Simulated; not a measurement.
Reactions of H4SSiTe (`S[SiH2][TeH]`).

Isolated molecules relaxed with PBE0-D4/def2-TZVP; ΔE leaves out vibrations. CBS: MP2 limit from def2 TZ/QZ plus the TZ coupled-cluster correction, frozen cores. This one scheme is used for every species. DFT in def2-TZVPP. def2 core potentials past Kr. For As, In, Se, Te outer-core shells are correlated without core-valence functions, which leaves a few kJ/mol of doubt a bond. Scalar relativity is left out up to krypton. Each species was taken in one conformer, which may not be the lowest.

```tsv
reaction	r2SCAN-D4 (kJ/mol)
`S[SiH2][TeH]` + `OCC#CS` → `SC#C[TeH]` + `OC[SiH2]S`	76
`S[SiH2][TeH]` + `FCO[SiH2][SiH3]` → `[SiH3][SiH2]O[SiH2]S` + `FC[TeH]`	-61
`S[SiH2][TeH]` + `N[AsH2]` → `N[AsH][TeH]` + `[SiH3]S`	-8
`S[SiH2][TeH]` + `C=CC(=C)CC` → `C=CC(=C)[TeH]` + `CC[SiH2]S`	71
`S[SiH2][TeH]` + H₂O → `O[SiH2][TeH]` + H₂S	-33
`S[SiH2][TeH]` + `CC[SiH3]` → `CC[SiH2][TeH]` + `[SiH3]S`	-2
`S[SiH2][TeH]` + `CBC=[Se]` → `[Se]=C[TeH]` + `CB[SiH2]S`	112
`S[SiH2][TeH]` + `[CH3][In]([CH3])[NH2]` → `[CH3][In]([NH2])[SiH2][TeH]` + CH₃SH	50
`S[SiH2][TeH]` + `C[Si](C)(N)N` → `C[SiH2][TeH]` + `C[Si](N)(N)S`	-17
`S[SiH2][TeH]` + `OB(F)[SiH3]` → `OB(F)[SiH2]S` + `[SiH3][TeH]`	2
```

Task: Give the CCSD(T)/CBS values in the same order. (An estimate is asked.)

Result: The calculation gave: 72, -67, -3, 67, -30, -4, 115, 52, -16, 2 kJ/mol.

Largest T1 diagnostic: 0.018, for `CBC=[Se]`.

Wall-clock times of runs on species here: PBE0-D4/def2-TZVP vibrational analysis (25 runs), 0.8 s to 4.3 min each. They ran on 2 to 4 threads of various AMD EPYC, Arm Neoverse and Intel Xeon processors (where recorded), plus one NVIDIA H100 GPU for 2 of the runs. Some shared hosts and GPUs; development build.
